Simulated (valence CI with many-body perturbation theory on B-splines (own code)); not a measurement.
**E1 transitions of Fl31+**

Method: configuration interaction combined with many-body perturbation theory (CI+MBPT): five valence electrons over a frozen Dirac-Fock core [Xe] 4f14 5d10, radial functions for each j: 7 s, 7 p, 7 d, 7 f, 4 g, 2 h, with the one-electron correlation potential Σ1 (screened to all orders), the two-electron term Σ2, the three-electron term Σ3, Breit, model QED; selected single and double excitations, second order for the rest, scaled by the run's own slope (own B-spline code, finite nucleus).

The last digits are not significant, and no measured levels were compared; by estimate large intervals hold to a few tenths of a per cent, small ones and those within an open d or f shell to about a per cent. Core correlation moves these levels by up to 29000 cm⁻¹, and in measured spectra 5 to 20 % of such shifts remained as error; rates that hang on mixing are uncertain with them. Among the levels kept, up to 380 cm⁻¹ of a level comes from second order outside the variational space, and about a tenth of that is noise between levels of different J, which matters for small intervals. The start configuration was taken from a lighter ion of the sequence.

Lines 51 to 100 of 188 in falling wavelength, among levels below 20.263 eV, chosen from the strongest by gf and those to the six lowest levels. Wavelengths and rates use the calculated energies. Electric multipoles are in the length gauge, E1 and E2 with the static RPA response of the core. Weak lines are less certain than strong ones. Lines between different terms over intervals too small for the method are left out, as are lines whose strength nearly cancels. Where a level lies close to another of its J and parity, the split of strength between their lines is uncertain. The highest levels of a list are the least certain.

Levels are named by their leading jj configuration (3d3/2^4 stands for four electrons in 3d with j = 3/2), which in mixed levels can hold well under half, so a name can repeat and another be missing. Letters in brackets count levels of one name in rising energy.

```tsv
λ vac (Å)	Upper	Lower	A (s⁻¹)	log gf	Branch %
4648	(5f5/2^3 5f7/2^2) J=7/2 [a]	(5f5/2^3 5f7/2 6s) J=9/2 [a]	2.48e+01	-6.19	0.2
4480	(5f5/2^3 5f7/2^2) J=15/2 [b]	(5f5/2^3 5f7/2 6s) J=13/2 [a]	8.53e+01	-5.39	2.0
4403	(5f5/2^3 5f7/2 6s) J=7/2 [a]	(5f5/2^4 5f7/2) J=5/2 [b]	2.18e+01	-6.29	0.1
4386	(5f5/2^3 5f7/2 6s) J=7/2 [c]	(5f5/2^3 5f7/2^2) J=9/2 [a]	1.01e+02	-5.63	0.1
4189	(5f5/2^3 5f7/2^2) J=7/2 [c]	(5f5/2^3 5f7/2 6s) J=7/2 [a]	6.18e+01	-5.89	0.9
4115	(5f5/2^3 5f7/2 6s) J=13/2 [a]	(5f5/2^4 5f7/2) J=11/2 [b]	4.34e+01	-5.81	0.9
3989	(5f5/2^4 5f7/2) J=5/2 [b]	(5f5/2^4 6s) J=5/2	1.79e+01	-6.59	0.8
3960	(5f5/2^4 5f7/2) J=7/2 [b]	(5f5/2^4 6s) J=9/2	1.24e+01	-6.63	1.1
3942	(5f5/2^3 5f7/2 6s) J=5/2 [c]	(5f5/2^3 5f7/2^2) J=5/2 [a]	5.91e+02	-5.08	0.1
3868	(5f5/2^4 6s) J=5/2	(5f5/2^4 5f7/2) J=7/2 [a]	7.55e+01	-5.99	0.2
3866	(5f5/2^3 5f7/2 6s) J=5/2 [d]	(5f5/2^3 5f7/2^2) J=5/2 [a]	2.82e+02	-5.42	0.3
3772	(5f5/2^3 5f7/2 6s) J=3/2 [a]	(5f5/2^4 5f7/2) J=5/2 [b]	5.60e+01	-6.32	0.1
3740	(5f5/2^3 6s^2) J=9/2	(5f5/2^3 5f7/2 6s) J=9/2 [a]	2.01e+02	-5.38	2.9
3676	(5f5/2^4 5f7/2) J=9/2 [a]	(5f5/2^4 6s) J=7/2	2.91e+00	-7.23	0.9
3503	(5f5/2^3 5f7/2 6s) J=9/2 [b]	(5f5/2^4 5f7/2) J=11/2 [b]	1.93e+02	-5.45	1.1
3409	(5f5/2^3 5f7/2^2) J=9/2 [c]	(5f5/2^3 5f7/2 6s) J=7/2 [a]	2.98e+02	-5.28	1.8
3409	(5f5/2^3 5f7/2 6s) J=5/2 [b]	(5f5/2^4 5f7/2) J=3/2 [b]	2.04e+03	-4.67	7.5
3382	(5f5/2^3 5f7/2 6s) J=5/2 [a]	(5f5/2^4 5f7/2) J=5/2 [b]	3.87e+01	-6.40	0.1
3308	(5f5/2^4 5f7/2) J=5/2 [b]	(5f5/2^4 6s) J=3/2	5.15e+02	-5.29	22.3
3200	(5f5/2^3 5f7/2 6s) J=11/2 [a]	(5f5/2^4 5f7/2) J=13/2	8.10e+01	-5.83	1.0
3011	(5f5/2^3 5f7/2 6s) J=11/2 [b]	(5f5/2^4 5f7/2) J=11/2 [b]	6.58e+01	-5.97	0.3
2898	(5f5/2^3 5f7/2^2) J=9/2 [b]	(5f5/2^3 5f7/2 6s) J=9/2 [a]	5.46e+01	-6.16	0.3
2896	(5f5/2^3 5f7/2 6s) J=11/2 [a]	(5f5/2^4 5f7/2) J=11/2 [a]	6.81e+01	-5.99	0.9
2813	(5f5/2^4 5f7/2) J=9/2 [b]	(5f5/2^4 6s) J=9/2	2.91e+01	-6.46	3.1
2809	(5f5/2^3 5f7/2 6s) J=9/2 [a]	(5f5/2^4 5f7/2) J=11/2 [a]	1.88e+03	-4.65	15.5
2777	(5f5/2^3 5f7/2 6s) J=7/2 [b]	(5f5/2^4 5f7/2) J=5/2 [b]	6.19e+02	-5.24	1.3
2609	(5f5/2^3 5f7/2 6s) J=5/2 [b]	(5f5/2^4 5f7/2) J=5/2 [b]	8.92e+03	-4.26	32.8
2553	(5f5/2^3 5f7/2^2) J=9/2 [c]	(5f5/2^3 5f7/2 6s) J=9/2 [a]	3.60e+02	-5.45	2.2
2549	(5f5/2^4 5f7/2) J=3/2 [b]	(5f5/2^4 6s) J=3/2	1.10e+02	-6.37	26.1
2540	(5f5/2^3 5f7/2 6s) J=7/2 [a]	(5f5/2^4 5f7/2) J=7/2 [b]	1.61e+02	-5.90	0.8
2538	(5f5/2^4 5f7/2) J=7/2 [b]	(5f5/2^4 6s) J=7/2	3.09e+01	-6.62	2.7
2485	(5f5/2^3 5f7/2^2) J=9/2 [c]	(5f5/2^3 5f7/2 6s) J=11/2 [a]	3.79e+02	-5.46	2.3
2485	(5f5/2^3 5f7/2 6s) J=9/2 [b]	(5f5/2^4 5f7/2) J=9/2 [b]	4.56e+02	-5.37	2.5
2460	(5f5/2^3 5f7/2 6s) J=11/2 [a]	(5f5/2^4 5f7/2) J=9/2 [a]	5.16e+02	-5.25	6.7
2397	(5f5/2^3 5f7/2 6s) J=9/2 [a]	(5f5/2^4 5f7/2) J=9/2 [a]	2.97e+02	-5.59	2.5
2318	(5f5/2^3 5f7/2 6s) J=5/2 [c]	(5f5/2^4 5f7/2) J=3/2 [b]	3.80e+02	-5.74	0.0
2291	(5f5/2^3 5f7/2 6s) J=5/2 [d]	(5f5/2^4 5f7/2) J=3/2 [b]	4.99e+03	-4.63	5.3
2227	(5f5/2^3 5f7/2 6s) J=11/2 [b]	(5f5/2^4 5f7/2) J=9/2 [b]	1.40e+02	-5.90	0.7
2126	(5f5/2^3 5f7/2 6s) J=7/2 [c]	(5f5/2^4 5f7/2) J=5/2 [b]	8.80e+01	-6.32	0.0
2117	(5f5/2^4 5f7/2) J=11/2 [b]	(5f5/2^4 6s) J=9/2	1.00e+02	-6.09	40.4
2111	(5f5/2^3 5f7/2 6s) J=3/2 [b]	(5f5/2^4 5f7/2) J=5/2 [b]	3.07e+03	-5.09	4.4
2038	(5f5/2^3 5f7/2 6s) J=13/2 [a]	(5f5/2^4 5f7/2) J=13/2	7.66e+02	-5.18	15.4
2013	(5f5/2^4 5f7/2) J=9/2 [b]	(5f5/2^4 6s) J=7/2	6.11e+02	-5.43	64.1
1979	(5f5/2^3 5f7/2 6s) J=9/2 [b]	(5f5/2^4 5f7/2) J=7/2 [b]	9.76e+02	-5.24	5.4
1939	(5f5/2^3 5f7/2 6s) J=7/2 [a]	(5f5/2^4 5f7/2) J=9/2 [a]	5.21e+03	-4.63	25.0
1929	(5f5/2^3 5f7/2^2) J=5/2 [a]	(5f5/2^4 6s) J=5/2	8.33e+02	-5.55	3.6
1918	(5f5/2^3 5f7/2 6s) J=5/2 [c]	(5f5/2^4 5f7/2) J=5/2 [b]	1.53e+02	-6.30	0.0
1910	(5f5/2^3 5f7/2 6s) J=13/2 [a]	(5f5/2^4 5f7/2) J=11/2 [a]	3.07e+03	-4.63	61.9
1900	(5f5/2^3 5f7/2 6s) J=5/2 [d]	(5f5/2^4 5f7/2) J=5/2 [b]	4.51e+03	-4.83	4.8
1899	(5f5/2^3 5f7/2 6s) J=7/2 [b]	(5f5/2^4 5f7/2) J=7/2 [b]	4.02e+03	-4.76	8.7
```

(1) How does gf follow from A for the line at 3942 Å?

## Answers

(1) gf = 1.4992 × (2J+1)_upper × A / σ², with σ = 25365 cm⁻¹ and 2J+1 = 6: gf = 8.26e-06.

Cost: the run behind this took 26 min on one thread of Intel Xeon at 2.3 GHz. The host was shared, so the time is rough.
